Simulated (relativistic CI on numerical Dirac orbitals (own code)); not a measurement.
## Radial parameters of Ac⁴²⁺

Calculated at this level of theory: Dirac-Coulomb-Breit CI, KLI orbitals optimised for each configuration, model QED (radiative potential, 1s self-energy scaled to tabulated hydrogen-like ionisation energies), unscaled Slater integrals (own radial code, finite nucleus).

Slater integrals F^k, G^k are unscaled and averaged over j, outside the closed core [Ar] 3d10; ζ comes from projecting the Hamiltonian with its Breit term on Σ l·s of the shell.

- 4s²4p⁶4d¹⁰4f: ζ(4f) = 28648 cm⁻¹; <r>(4f) = 0.314, <r^2>(4f) = 0.112 (bohr units).
- 4s²4p⁶4d⁹4f²: ζ(4d) = 142820, F^2(4f,4f) = 338300, F^4(4f,4f) = 221870, F^6(4f,4f) = 162710, F^2(4d,4f) = 298770, F^4(4d,4f) = 194040, G^1(4d,4f) = 302170, G^3(4d,4f) = 209740, G^5(4d,4f) = 154520, ζ(4f) = 28431 cm⁻¹; <r>(4d) = 0.3374, <r^2>(4d) = 0.1303, <r>(4f) = 0.3144, <r^2>(4f) = 0.1123 (bohr units).
- 4s²4p⁵4d¹⁰4f²: ζ(4p) = 1.2084e+06, F^2(4f,4f) = 338250, F^4(4f,4f) = 221840, F^6(4f,4f) = 162680, F^2(4p,4f) = 303880, G^2(4p,4f) = 239460, G^4(4p,4f) = 176130, ζ(4f) = 28344 cm⁻¹; <r>(4p) = 0.3341, <r^2>(4p) = 0.1267, <r>(4f) = 0.3145, <r^2>(4f) = 0.1123 (bohr units).

Averages of the first 10 configurations, taken without configuration mixing, which lowers the lowest level and can move excited configurations by several eV; other configurations of the list can lie among them:

```
 Configuration  Parity  States  Average energy above the lowest level (eV)
  4s²4p⁶4d¹⁰4f     odd      14                                         7.9
  4s²4p⁶4d⁹4f²    even     910                                       314.4
  4s²4p⁶4d¹⁰5s    even       2                                       388.5
 4s²4p⁵4d¹⁰4f²     odd     546                                       664.4
  4s²4p⁶4d¹⁰5p     odd       6                                       515.9
  4s4p⁶4d¹⁰4f²    even     182                                       969.8
 4s²4p⁴4d¹⁰4f³     odd    5460                                      1322.0
  4s²4p⁶4d¹⁰5d    even      10                                       663.1
 4s²4p⁶4d⁹4f5s     odd     280                                       691.2
4s²4p⁶4d⁸4f²5s    even    8190                                       997.3
```

Timing: the calculation behind this took 1.2 s of wall time on one thread (processor not recorded).
